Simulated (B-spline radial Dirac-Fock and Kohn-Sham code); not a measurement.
## Auger decay of the 2p1/2 hole in Rn²⁺

System: Rn²⁺, configuration [Xe] 4f14 5d10 6s2 6p4.

Calculated with a radial finite-basis atomic code, using independent-particle rates on relativistic LDA orbitals of the hole state (multipoles up to L = 3, Coulomb Auger matrix elements, transition energies from Dirac-Fock). Kinetic energies are configuration averages from the vacuum level; the two-hole energies are estimated from single-hole states.

```tsv
transition	kinetic energy (eV)	width (meV)	share (%)
L2-L3N2	1685.0	229	6.0
L2-L3N3	1847.9	56.0	1.5
L2-L3N4	2079.2	273	7.1
L2-L3N5	2110.8	70.9	1.8
L2-L3O2	2504.6	45.6	1.2
L2-L3O4	2622.1	42.8	1.1
L2-M1M2	8589.0	124	3.2
L2-M2M2	8894.7	121	3.2
L2-M2M3	9528.8	323	8.4
L2-M2M4	10051.5	153	4.0
L2-M2M5	10170.3	235	6.1
L2-M3M4	10668.5	190	4.9
L2-M4M4	11181.1	143	3.7
L2-M4M5	11308.7	589	15.3
L2-M2N2	12146.8	50.6	1.3
L2-M2N3	12304.9	78.3	2.0
L2-M2N4	12537.3	35.2	0.9
L2-M2N5	12567.1	53.9	1.4
L2-M3N2	12765.6	53.5	1.4
L2-M3N4	13158.3	36.3	0.9
L2-M4N3	13447.7	43.0	1.1
L2-M4N4	13681.1	54.7	1.4
L2-M4N5	13709.7	123	3.2
L2-M5N4	13807.6	91.0	2.4
```

The listed channels hold 84 % of the non-radiative rate. Summed by principal shells, of 3.84 eV in all: LMM 51.1 %, LMN 21.2 %, LLN 17.8 %, LMO 3.6 %, LLO 3.1 %, LNN 2.1 %.
